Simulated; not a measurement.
Species: Lr IV. Configuration: [Rn] 5f14 (the NIST ground configuration). All-electron calculation, non-relativistic Kohn-Sham, Slater X-alpha with alpha = 0.667, spin-polarised, spherical densities, point nucleus; relativity is left out, which matters for an element this heavy. Program: a radial shooting solver on a logarithmic mesh with Libxc functionals.

Normalised radial functions P(r) = r R(r), r in bohr:

r              5f
0.000759   0.0000
0.00102    0.0000
0.001361   0.0000
0.00183    0.0000
0.00246    0.0000
0.003308   0.0000
0.004412   0.0000
0.005931   0.0000
0.007975   0.0001
0.01064    0.0003
0.0143     0.0009
0.01923    0.0027
0.02564    0.0072
0.03448    0.0191
0.04635    0.0473
0.06232    0.1077
0.08312    0.2155
0.1117     0.3816
0.1502     0.5578
0.2004     0.6193
0.2694     0.4131
0.3622    -0.1063
0.4831    -0.7160
0.6495    -1.1042
0.8733    -1.0809
1.174     -0.7841
1.566     -0.4525
2.105     -0.2012
2.831     -0.0660
3.775     -0.0150
5.076     -0.0019

5f: eigenvalue -45.548 eV, 1 radial node at r = 0.344 bohr, <r> = 0.921 bohr, 90 % of the charge inside 1.44 bohr.

Run time: the calculation behind this took 0.28 s (wall time) on one thread (processor not recorded).
